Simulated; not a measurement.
# Nudged elastic band run: CH₆B₂OS

The input (input.yaml):

```yaml
crystal:
  periodic: [false, false, false]
  atoms:
    - { symbol: B, position_ang: [-0.896178, 0.485403, 0.86364] }
    - { symbol: C, position_ang: [0.064989, -0.695902, 1.117938] }
    - { symbol: S, position_ang: [1.082458, 0.702017, 0.418999] }
    - { symbol: B, position_ang: [0.996793, 0.256893, -1.38877] }
    - { symbol: O, position_ang: [-0.085206, -0.322989, -1.888697] }
    - { symbol: H, position_ang: [-1.191737, 1.254012, 1.758867] }
    - { symbol: H, position_ang: [-1.586957, 0.519669, -0.156767] }
    - { symbol: H, position_ang: [0.113595, -1.58214, 0.456258] }
    - { symbol: H, position_ang: [0.436419, -0.901376, 2.139182] }
    - { symbol: H, position_ang: [1.966665, 0.515171, -2.075452] }
    - { symbol: H, position_ang: [-0.83544, -0.287857, -1.224599] }
basis:
  gaussian: { orbitals: def2-SVP }
hamiltonian:
  xc: lda
neb:
  order_check: false
  images: 7
  f_tol: 0.05
  max_iterations: 60
  final_atoms:
    - { symbol: B, position_ang: [-0.6794435, 0.05644216, 0.61670506] }
    - { symbol: C, position_ang: [0.41556747, -0.72238172, 1.39657547] }
    - { symbol: S, position_ang: [1.13422143, 0.68470577, 0.46443353] }
    - { symbol: B, position_ang: [0.24125246, 0.0729558, -1.14813288] }
    - { symbol: O, position_ang: [-0.0996562, 1.0112366, -2.08054098] }
    - { symbol: H, position_ang: [-1.56649972, 0.79142293, 0.9926575] }
    - { symbol: H, position_ang: [-0.92679536, -0.53280234, -0.48936998] }
    - { symbol: H, position_ang: [0.78976319, -1.69935691, 1.03517546] }
    - { symbol: H, position_ang: [0.52618467, -0.56365709, 2.48382338] }
    - { symbol: H, position_ang: [0.63390793, -1.01493961, -1.54329337] }
    - { symbol: H, position_ang: [-0.40310137, 1.85927541, -1.70743419] }
  initial_path:
    images:
      - { positions_ang: [[-0.896178, 0.485403, 0.86364], [0.064989, -0.695902, 1.117938], [1.082458, 0.702017, 0.418999], [0.996793, 0.256893, -1.38877], [-0.085206, -0.322989, -1.888697], [-1.191737, 1.254012, 1.758867], [-1.586957, 0.519669, -0.156767], [0.113595, -1.58214, 0.456258], [0.436419, -0.901376, 2.139182], [1.966665, 0.515171, -2.075452], [-0.83544, -0.287857, -1.224599]] }
      - { positions_ang: [[-0.94018112, 0.47074634, 0.92105963], [0.09252888, -0.63588942, 1.11650258], [1.19937168, 0.63098772, 0.39728274], [1.04295897, 0.20740722, -1.40226938], [-0.0762471, -0.40888797, -1.87737324], [-1.30823502, 1.13996235, 1.83890452], [-1.58492754, 0.58571281, -0.10647187], [0.08946821, -1.53498567, 0.49273599], [0.43371583, -0.83483356, 2.15766686], [1.93579194, 0.52995824, -2.12779494], [-0.81884372, -0.20727707, -1.38964389]] }
      - { positions_ang: [[-0.98418425, 0.45608969, 0.97847927], [0.12006875, -0.57587684, 1.11506717], [1.31628535, 0.55995845, 0.37556648], [1.08912495, 0.15792143, -1.41576876], [-0.0672882, -0.49478693, -1.86604949], [-1.42473304, 1.0259127, 1.91894204], [-1.58289809, 0.65175662, -0.05617674], [0.06534142, -1.48783133, 0.52921398], [0.43101267, -0.76829112, 2.17615171], [1.90491887, 0.54474547, -2.18013789], [-0.80224745, -0.12669714, -1.55468877]] }
      - { positions_ang: [[-1.02818737, 0.44143303, 1.0358989], [0.14760863, -0.51586426, 1.11363175], [1.43319903, 0.48892917, 0.35385022], [1.13529092, 0.10843565, -1.42926814], [-0.0583293, -0.5806859, -1.85472573], [-1.54123105, 0.91186306, 1.99897957], [-1.58086863, 0.71780043, -0.00588161], [0.04121464, -1.440677, 0.56569197], [0.4283095, -0.70174868, 2.19463657], [1.87404581, 0.55953271, -2.23248083], [-0.78565117, -0.0461172, -1.71973366]] }
      - { positions_ang: [[-1.0721905, 0.42677637, 1.09331853], [0.17514851, -0.45585168, 1.11219633], [1.5501127, 0.41789989, 0.33213396], [1.18145689, 0.05894986, -1.44276752], [-0.04937039, -0.66658487, -1.84340198], [-1.65772907, 0.79781341, 2.07901709], [-1.57883918, 0.78384424, 0.04441351], [0.01708785, -1.39352266, 0.60216997], [0.42560634, -0.63520624, 2.21312142], [1.84317275, 0.57431995, -2.28482378], [-0.76905489, 0.03446273, -1.88477854]] }
      - { positions_ang: [[-0.97400375, 0.33419282, 0.97416517], [0.23525325, -0.52248419, 1.18329112], [1.44613988, 0.48460136, 0.36520885], [0.94640578, 0.06245135, -1.36910886], [-0.06194185, -0.2471295, -1.90268673], [-1.63492173, 0.79621579, 1.80742719], [-1.41582822, 0.4546826, -0.08903236], [0.21025668, -1.46998122, 0.71042134], [0.45075092, -0.61731895, 2.28079691], [1.54085655, 0.17700506, -2.09944117], [-0.67756651, 0.4906659, -1.84044246]] }
      - { positions_ang: [[-0.875817, 0.24160927, 0.8550118], [0.29535799, -0.5891167, 1.2543859], [1.34216706, 0.55130283, 0.39828375], [0.71135468, 0.06595283, -1.2954502], [-0.0745133, 0.17232587, -1.96197148], [-1.6121144, 0.79461817, 1.53583729], [-1.25281727, 0.12552095, -0.22247823], [0.40342552, -1.54643978, 0.81867271], [0.4758955, -0.59943167, 2.3484724], [1.23854034, -0.22030983, -1.91405857], [-0.58607813, 0.94686907, -1.79610637]] }
      - { positions_ang: [[-0.77763025, 0.14902571, 0.73585843], [0.35546273, -0.65574921, 1.32548068], [1.23819425, 0.6180043, 0.43135864], [0.47630357, 0.06945431, -1.22179154], [-0.08708475, 0.59178123, -2.02125623], [-1.58930706, 0.79302055, 1.2642474], [-1.08980632, -0.20364069, -0.35592411], [0.59659435, -1.62289835, 0.92692408], [0.50104009, -0.58154438, 2.41614789], [0.93622414, -0.61762472, -1.72867597], [-0.49458975, 1.40307224, -1.75177028]] }
      - { positions_ang: [[-0.6794435, 0.05644216, 0.61670506], [0.41556747, -0.72238172, 1.39657547], [1.13422143, 0.68470577, 0.46443353], [0.24125246, 0.0729558, -1.14813288], [-0.0996562, 1.0112366, -2.08054098], [-1.56649972, 0.79142293, 0.9926575], [-0.92679536, -0.53280234, -0.48936998], [0.78976319, -1.69935691, 1.03517546], [0.52618467, -0.56365709, 2.48382338], [0.63390793, -1.01493961, -1.54329337], [-0.40310137, 1.85927541, -1.70743419]] }
```

Run as:

```bash
$ dft run input.yaml --threads 2 --pin off --max-ram 3072MiB --backend cpu --events-out ev --progress --plain --runs-dir out
```

Output, in part (warnings, iteration lines, the closing report on the highest movable image, with atoms numbered from 0):

```
NEB end point (image 0): max|allowed force component| = 1.167e-2 eV/Å (the criterion of neb.relax_end_points is 1.000e-2)
NEB end point (image 8): max|allowed force component| = 1.214e-2 eV/Å (the criterion of neb.relax_end_points is 1.000e-2)
NEB iter   1: max|band force component| = 3.295e1 eV/Å  barrier→ = 10.0528 eV  barrier← = 10.1537 eV  Δτ_max = 0.2000 Å  (254 SCF iters)
NEB iter   2: max|band force component| = 6.492e0 eV/Å  barrier→ = 2.5810 eV  barrier← = 2.6819 eV  Δτ_max = 0.2000 Å  (226 SCF iters)
NEB iter   3: max|band force component| = 3.247e0 eV/Å  barrier→ = 1.1948 eV  barrier← = 1.2957 eV  Δτ_max = 0.1979 Å  (243 SCF iters)
NEB iter   4: max|band force component| = 2.267e0 eV/Å  barrier→ = 1.0782 eV  barrier← = 1.1791 eV  Δτ_max = 0.2000 Å  (237 SCF iters)
NEB iter   5: max|band force component| = 2.527e0 eV/Å  barrier→ = 0.6494 eV  barrier← = 0.7503 eV  Δτ_max = 0.0996 Å  (232 SCF iters)
NEB iter   6: max|band force component| = 1.415e0 eV/Å  barrier→ = 0.5103 eV  barrier← = 0.6112 eV  Δτ_max = 0.0999 Å  (209 SCF iters)
NEB iter   7: max|band force component| = 1.073e0 eV/Å  barrier→ = 0.4922 eV  barrier← = 0.5931 eV  Δτ_max = 0.1878 Å  (211 SCF iters)
NEB iter   8: max|band force component| = 1.299e0 eV/Å  barrier→ = 0.4558 eV  barrier← = 0.5567 eV  Δτ_max = 0.1980 Å  (207 SCF iters)
NEB iter   9: max|band force component| = 1.029e0 eV/Å  barrier→ = 0.4675 eV  barrier← = 0.5684 eV  Δτ_max = 0.2000 Å  (216 SCF iters)
NEB iter  10: max|band force component| = 1.255e0 eV/Å  barrier→ = 0.4194 eV  barrier← = 0.5204 eV  Δτ_max = 0.2000 Å  (205 SCF iters)
NEB iter  11: max|band force component| = 1.011e0 eV/Å  barrier→ = 0.3447 eV  barrier← = 0.4456 eV  Δτ_max = 0.1753 Å  (226 SCF iters)
NEB iter  12: max|band force component| = 6.771e-1 eV/Å  barrier→ = 0.3219 eV  barrier← = 0.4228 eV  Δτ_max = 0.0558 Å  (210 SCF iters)
NEB iter  13: max|band force component| = 3.337e-1 eV/Å  barrier→ = 0.3092 eV  barrier← = 0.4102 eV  CI = image 4  Δτ_max = 0.0996 Å  (207 SCF iters)
NEB iter  14: max|band force component| = 1.464e-1 eV/Å  barrier→ = 0.3102 eV  barrier← = 0.4111 eV  CI = image 4  Δτ_max = 0.0180 Å  (210 SCF iters)
NEB iter  15: max|band force component| = 9.931e-2 eV/Å  barrier→ = 0.3092 eV  barrier← = 0.4101 eV  CI = image 4  Δτ_max = 0.0230 Å  (212 SCF iters)
NEB iter  16: max|band force component| = 3.346e-2 eV/Å  barrier→ = 0.3083 eV  barrier← = 0.4092 eV  CI = image 4  Δτ_max = 0.0000 Å  (406 SCF iters)
Total energy: -15286.10289168 eV, -561.7539199764 hartree
Atom 0 at    -1.003920     0.152354     0.940260 Å, force    -0.006529    -0.010350    -0.015457 eV/Å
Atom 1 at     0.328007    -0.592549     1.283901 Å, force    -0.005728     0.000422     0.000877 eV/Å
Atom 2 at     0.767192     0.906330     0.305747 Å, force     0.003129     0.006078     0.002080 eV/Å
Atom 3 at     0.831137     0.099829    -1.369515 Å, force    -0.024747     0.022785    -0.015446 eV/Å
Atom 4 at    -0.043803     0.432536    -2.315305 Å, force     0.018062    -0.010480     0.030911 eV/Å
Atom 5 at    -1.496948     0.921594     1.746497 Å, force     0.001476     0.000885     0.000651 eV/Å
Atom 6 at    -1.663180    -0.242397    -0.013420 Å, force     0.002933     0.007446     0.012206 eV/Å
Atom 7 at     0.613014    -1.519586     0.747277 Å, force     0.000895    -0.004770    -0.000816 eV/Å
Atom 8 at     0.792187    -0.516556     2.284612 Å, force     0.004777    -0.001525     0.006034 eV/Å
Atom 9 at     1.696022    -0.719328    -1.611593 Å, force     0.023531    -0.021366    -0.004550 eV/Å
Atom 10 at    -0.754308     1.020673    -1.977863 Å, force    -0.017798     0.010876    -0.016490 eV/Å
Dipole moment:     0.211578     0.065796    -0.126560 e Å
```

It converged. A vibrational analysis at the climbing image gives one clearly imaginary mode, 146i cm⁻¹: a first-order saddle point.

Final band (atoms are numbered from 1 in the order of the input):

```tsv
image	path coordinate (Å)	energy (kcal/mol)	dihedral B1–S3–B4–O5 (°)
0	0.00	0.0	-14
1	0.67	0.9	8
2	1.35	3.2	29
3	2.02	6.0	48
4	2.69	7.1	67
5	3.38	6.2	85
6	4.07	3.4	102
7	4.76	-0.4	113
8	5.45	-2.3	110
```

Run time: 2.3 min on 2 threads of Arm Neoverse V1 (shared host), peak memory 0.14 GiB.
